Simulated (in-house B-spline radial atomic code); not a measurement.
Inner levels of actinium as electrons are removed. A shift is the extra binding of the orbital against the neutral atom ([Rn] 6d3/2(1) 7s2). The density at the nucleus is averaged over the nuclear charge. Computed with an all-electron radial atomic-structure program (B-spline basis): Dirac-Hartree-Fock, jj configuration that fills j = l - 1/2 first, finite nuclei.

A number in brackets counts the electrons of a j subshell.

```tsv
ion	configuration	shift of 1s1/2 (eV)	shift of 2s1/2 (eV)	shift of 2p3/2 (eV)	radius of 1s1/2 (bohr)	radius of 2s1/2 (bohr)	radius of 2p3/2 (bohr)	Σ<r²> (bohr²)	change of density at nucleus (bohr⁻³)
Ac37+	[Kr] 4d10 4f5/2(6)	1403.23	1396.06	1396.37	0.014332	0.059423	0.058164	3.6675	-6361.63
Ac38+	[Kr] 4d10 4f5/2(5)	1481.41	1476	1476.3	0.014332	0.059426	0.058167	3.5018	-5869.58
Ac39+	[Kr] 4d10 4f5/2(4)	1561.02	1557.43	1557.72	0.014332	0.059428	0.05817	3.342	-5359.86
Ac40+	[Kr] 4d10 4f5/2(3)	1642.07	1640.33	1640.62	0.014332	0.05943	0.058173	3.1879	-4832.47
Ac41+	[Kr] 4d10 4f5/2(2)	1724.54	1724.72	1725	0.014332	0.059433	0.058177	3.0391	-4287.2
Ac42+	[Kr] 4d10 4f5/2(1)	1808.45	1810.58	1810.85	0.014332	0.059435	0.05818	2.8954	-3724.42
Ac43+	[Kr] 4d10	1893.78	1897.91	1898.18	0.014332	0.059437	0.058183	2.7566	-3143.75
Ac44+	[Kr] 4d3/2(4) 4d5/2(5)	1985.62	1988.6	1988.37	0.014332	0.059431	0.058173	2.6028	-2392.49
Ac45+	[Kr] 4d3/2(4) 4d5/2(4)	2078.65	2080.43	2079.67	0.014332	0.059425	0.058164	2.4525	-1625.73
Ac46+	[Kr] 4d3/2(4) 4d5/2(3)	2172.87	2173.38	2172.09	0.014332	0.059418	0.058154	2.3056	-843.64
Ac47+	[Kr] 4d3/2(4) 4d5/2(2)	2268.28	2267.45	2265.62	0.014332	0.059411	0.058143	2.1619	-46.03
Ac48+	[Kr] 4d3/2(4) 4d5/2(1)	2364.88	2362.65	2360.26	0.014332	0.059405	0.058133	2.0214	766.91
Ac49+	[Kr] 4d3/2(4)	2462.67	2458.96	2456.01	0.014333	0.059397	0.058122	1.884	1595.37
Ac50+	[Kr] 4d3/2(3)	2564.69	2558.77	2556.42	0.014333	0.059389	0.05811	1.7541	2498.72
Ac51+	[Kr] 4d3/2(2)	2667.96	2659.74	2657.99	0.014333	0.05938	0.058099	1.627	3418.43
Ac52+	[Kr] 4d3/2(1)	2772.47	2761.85	2760.73	0.014333	0.059371	0.058087	1.5026	4354.71
Ac53+	[Ar] 3d10 4s2 4p6	2878.22	2865.11	2864.64	0.014333	0.059362	0.058074	1.3809	5307.62
Ac54+	[Ar] 3d10 4s2 4p1/2(2) 4p3/2(3)	2986.71	2965.2	2964.19	0.014332	0.059351	0.058065	1.2535	6374.08
Ac55+	[Ar] 3d10 4s2 4p1/2(2) 4p3/2(2)	3096.26	3066.18	3064.61	0.014332	0.059339	0.058054	1.1283	7455.84
Ac56+	[Ar] 3d10 4s2 4p1/2(2) 4p3/2(1)	3206.9	3168.06	3165.92	0.014332	0.059328	0.058043	1.0051	8552.88
Ac57+	[Ar] 3d10 4s2 4p1/2(2)	3318.62	3270.82	3268.11	0.014331	0.059316	0.058031	0.88402	9665.64
```

Time and hardware: 22 timed runs behind this took 0.37 to 1.6 s of wall time each (median 0.49 s), on one thread (processor not recorded).
